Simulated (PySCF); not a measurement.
C2H6N, charge -1, singlet, geometry from GFN2-xTB (a state made from the parent by changing its charge) (in this run its highest filled SCF level lies above zero, so its values depend strongly on the basis, on diffuse functions most of all), atoms displaced at random by about 0.05 Å a coordinate. Base run: PBE0/STO-3G run with PySCF.

PySCF was given this input:
```python
from pyscf import gto, scf, dft
from pyscf.geomopt import geometric_solver

mol = gto.Mole()
mol.atom = '''
    C     1.12087054    0.05450178    0.04414413
    N    -0.03757907    0.30666452   -0.55363525
    C    -1.08366490   -0.06007791    0.28090442
    H     1.33457752   -1.06901642    0.43578713
    H     1.26441404    0.56414438    1.09798737
    H     1.96048393    0.26225678   -0.55381085
    H    -1.18176547   -1.22936165    0.52994677
    H    -2.06259773    0.19549855   -0.31993860
    H    -1.20409961    0.54745565    1.17021360
'''
mol.basis = 'sto-3g'
mol.charge = -1
mol.verbose = 3
mol.build()

def method(m):
    mf = dft.RKS(m)
    mf.xc = 'pbe0'
    return mf

conv, mol_eq = geometric_solver.kernel(method(mol), maxsteps=100)
print('optimisation converged:', conv)
print(mol_eq.tostring(format='xyz'))
mf = method(mol_eq)
mf.kernel()
```

Each row names what was changed in the base input (with any setting that the change needs).

```tsv
change	ΔE vs base (kcal/mol)	optimiser steps	core-seconds (rough)	outcome
base	0.000	7	10	converged
convergence_set = GAU_TIGHT	0.000	20	30	converged
convergence_set = NWCHEM_LOOSE	0.000	7	10	converged
convergence_set = TURBOMOLE	0.000	8	20	converged
convergence_set = GAU_LOOSE	0.000	7	10	converged
coordsys = dlc	0.000	7	10	converged
convergence_set = GAU_VERYTIGHT	-	-	-	not converged
```
